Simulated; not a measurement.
Results of a calculation; reference values are marked as such.
Exchange energies: the exact (Fock) value of the Kohn-Sham orbitals and density-functional approximations, as 100 (|E| - |E exact|)/|E exact|, negative where the magnitude is too small. Species: Cu+ [Ar] 3d10; Ra+ [Rn] 7s1; Cn [Rn] 5f14 6d10 7s2; Ar [Ar]. Level of theory: non-relativistic Kohn-Sham, exchange-only PBE, spin-polarised, spherical densities, point nucleus (a radial shooting solver on a logarithmic mesh with Libxc functionals). Every spin shell is full or empty, so the densities are truly spherical. Functionals are evaluated on that one density, not self-consistently.

functional            Cu+       Ra+        Cn        Ar
exact (hartree)  -65.3992  -401.166  -595.188  -30.1159
LDA                 -5.69     -3.69     -3.28     -7.60
B88                 +0.48     +0.02     +0.02     -0.01
revPBE              +0.22     -0.30     -0.29     -0.16
RPBE                +0.31     -0.27     -0.26     -0.03
PW91                +0.43     0.00     +0.01     -0.11
PW86                +0.60     -0.46     -0.52     +0.44
WC                  -0.67     -0.64     -0.56     -1.50
B86b                +0.51     -0.05     -0.05     +0.08
G96                 +0.70     +0.43     +0.45     +0.09
APBE                +0.91     +0.19     +0.15     +0.57
TPSS                +0.41     -0.49     -0.52     +0.19
revTPSS             -0.34     -0.94     -0.90     -0.51
SCAN                +0.53     +0.01     -0.06     +0.31
TASK                -2.44     -1.79     -1.62     -2.93
MVS                 +0.28     +0.03     0.00     -0.16

Time and hardware: 4 timed runs behind this took 0.2 to 0.54 s of wall time each, on one thread (processor not recorded).
